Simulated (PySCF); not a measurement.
# Finite-field polarisability of Sb⁺ (antimony, charge +1)

[Kr] 4d10 5s2 5p2, high-spin 3P determinant. Calculation: PySCF 2.14, in aug-cc-pVQZ-DK3; the spin-free X2C one-electron Hamiltonian (Gaussian nucleus). Frozen: [Kr] 4d10. Energy changes in a uniform field (μhartree):

```csv
axis,F (au),HF,MP2,CCSD,CCSD(T)
x,0.0029,-101.958,-101.167,-101.047,-101.131
x,0.0058,-407.913,-404.756,-404.265,-404.601
y,0.0027,-96.532,-95.868,-95.918,-96.007
y,0.0054,-386.311,-383.657,-383.849,-384.206
```

By symmetry the remaining axis equals y.

**Question.** Derive α along x at CCSD(T) from the two fields.

**Answer.** With ΔE = −αF²/2 − γF⁴/24, α = −(16 ΔE(F) − ΔE(2F))/(6F²) = 24.05 bohr³.

**Question.** And the mean polarisability at each level?

**Answer.** The components xx, yy, zz at CCSD(T) are 24.05, 26.34, 26.34, the third axis being equal by symmetry to one of the two computed. Means: HF 25.73, MP2 25.55, CCSD 25.55, CCSD(T) 25.57 bohr³.
